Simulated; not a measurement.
All-electron atom: Sm I in [Xe] 4f6 5d1 6s1 (not the ground configuration). Calculated with a radial shooting solver on a logarithmic mesh with Libxc functionals: scalar-relativistic Kohn-Sham, SCAN, spin-polarised, spherical densities, finite nucleus; open shells are filled with parallel spins first (spin-orbit coupling, left out, can overturn this in heavy ions); meta-GGA in the generalised Kohn-Sham scheme; Fermi nuclear charge, rms radius 5.0819 fm.

Normalised radial functions P(r) = r R(r), r in bohr:

```
   r/bohr * 5p up (the largest magnitude, 0.883, reaches the edge; | marks zero)
 0.001105                             *
 0.001497                             *
 0.002045                             *
 0.002794                             *
 0.003787                             *
 0.005173                             *
 0.007068                             |*
 0.009656                             |*
  0.01309                             | *
  0.01788                             |  *
  0.02442                             |   *
   0.0331                             |    *
  0.04522                             |     *
  0.06178                             |     *
  0.08372                             |  *
   0.1144                          *  |
   0.1563                     *       |
   0.2135                     *       |
   0.2893                             *
   0.3953                             |          *
     0.54                             |            *
   0.7318                             *
   0.9998           *                 |
    1.366  *                          |
    1.851      *                      |
    2.529                *            |
    3.455                        *    |
     4.72                            *|
    6.397                             *
    8.739                             *
    11.94                             *
```

5p up: eigenvalue -22.616 eV, 3 radial nodes at r = 0.0984, 0.290, 0.735 bohr, <r> = 1.67 bohr, 90 % of the charge inside 2.48 bohr.

Timing: the run behind this took 0.39 s of wall time on one thread (processor not recorded).
